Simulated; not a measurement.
Input:

```yaml
crystal:
  periodic: [false, false, false]
  atoms:
    - { symbol: W, position_ang: [0.0, 0.0, 0.0] }
    - { symbol: O, position_ang: [0.0, 0.0, 2.29] }
    - { symbol: H, position_ang: [-0.9095, -0.2814, 2.6271] }
    - { symbol: H, position_ang: [1.72, 0.0, 0.0] }
    - { symbol: H, position_ang: [0.0, 1.72, 0.0] }
    - { symbol: H, position_ang: [-1.72, 0.0, 0.0] }
    - { symbol: Cl, position_ang: [0.0, -2.39, 0.0] }
    - { symbol: H, position_ang: [0.0, 0.0, -1.72] }
    - { symbol: Cl, position_ang: [1.7619, -1.8472, 0.8482] }
    - { symbol: H, position_ang: [0.9162, -0.9605, 2.0562] }
basis:
  gaussian: { orbitals: def2-SVP }
hamiltonian:
  xc: b3lyp
relax:
  f_tol: 0.15
  max_steps: 25
  restrain:
    - { distance: [0, 8], at: 3.59, k: 30.0 }
    - { distance: [9, 1], at: 2.21, k: 30.0 }
    - { distance: [0, 1], at: 1.94, k: 30.0 }
    - { distance: [9, 8], at: 1.37, k: 30.0 }
```

Run as:

```bash
$ dft run input.yaml --threads 2 --pin off --max-ram 3072MiB --backend cpu --events-out ev --progress --plain --runs-dir out
```

Hardware: 2 threads of Arm Neoverse V2, with other jobs on the host.

Question: Roughly how long does this run take, and how much memory?

Answer: 67 s, with a peak of 0.27 GiB, for 16 ionic steps.
